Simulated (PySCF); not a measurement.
Symmetry of computed structures. Theory: PBE0/pcSseg-1 in PySCF (dipole) on a GFN2-xTB geometry, gas phase. The symmetry is that of the one conformer found, every atom within 0.08 Å of its image; none is proved a minimum here.

Q: Point group, rotor type and polarity of `CC(C)(C)c1oc(Cl)cp1`?

A: Cs; asymmetric top; symmetry number 1; 2 operations, which sort the 20 atoms into 15 sets; dipole 1.19 D, in the ab plane, which is the mirror.

Q: What symmetry has `[F:1][C:2]([F:3])([F:4])[CH2:5][O:6][C@@H:7]1[CH2:8][C@H:9]1[Cl:10]` with C2–C5–O6–C7 -71°, C5–O6–C7–C8 166°?

A: C1; asymmetric top; symmetry number 1; this conformer is chiral (no improper operation); dipole 2.49 D; A, B, C = 1888, 729.9, 602.5 MHz.

Q: Point group, rotor type and polarity of `[CH3:1][c:2]1[s:3][c:4]([S:5](=[O:6])(=[O:7])[Cl:8])[cH:9][c:10]1[Cl:11]` with S3–C4–S5–O6 160°?

A: C1; near-prolate asymmetric top; symmetry number 1; this conformer is chiral (no improper operation); dipole 4.84 D.

Q: Point group, rotor type and polarity of `[CH3:1][S:2][SiH2:3][CH2:4][C@@H:5]([CH3:6])[SiH2:7][Cl:8]` with C1–S2–Si3–C4 -173°, S2–Si3–C4–C5 -45°, Si3–C4–C5–C6 168°, C4–C5–Si7–Cl8 -48°?

A: C1; near-prolate asymmetric top; symmetry number 1; this conformer is chiral (no improper operation); dipole 1.27 D; A, B, C = 1640, 478.9, 445.2 MHz.

Q: `[CH3:1][CH:2]([CH3:3])[SiH2:4][S:5][CH2:6][SiH2:7][Cl:8]` with C1–C2–Si4–S5 62°, C2–Si4–S5–C6 180°, Si4–S5–C6–Si7 180°, S5–C6–Si7–Cl8 180°: symmetry, top, dipole?

A: Cs; near-prolate asymmetric top; symmetry number 1; 2 operations, which sort the 21 atoms into 14 sets; dipole 2.01 D, in the ab plane, which is the mirror; A, B, C = 3269, 307.6, 301.6 MHz.

Q: Point group, rotor type and polarity of `[CH:1]#[C:2][P@@H:3](=[O:4])[C@@H:5]([CH3:6])[CH2:7][CH3:8]` with C2–P3–C5–C6 62°, P3–C5–C7–C8 -60°?

A: C1; asymmetric top; symmetry number 1; this conformer is chiral (no improper operation); dipole 4.03 D; A, B, C = 2791, 1223, 950.3 MHz.

Q: Point group, rotor type and polarity of `[CH3:1][P:2]1[CH2:3][CH2:4][C:5](=[O:6])[CH2:7][CH2:8]1` with C1–P2–C3–C4 -161°, P2–C3–C4–C5 65°, C3–C4–C5–O6 119°, C4–C5–C7–C8 61°, H–C1–P2–C3 48° (nearest H)?

A: Cs; asymmetric top; symmetry number 1; 2 operations, which sort the 19 atoms into 12 sets; dipole 2.54 D, in the ac plane, which is the mirror; A, B, C = 3349, 1211, 1030 MHz.

Run times: 7 timed runs behind this (PBE0/pcSseg-1 NMR shielding; inputs of 15 to 21 atoms) took 42 s to 1.7 min of wall time each (median 55 s), on one thread of Arm Neoverse N1 or Arm Neoverse V2 (where recorded). Some hosts were shared, so the times are rough.
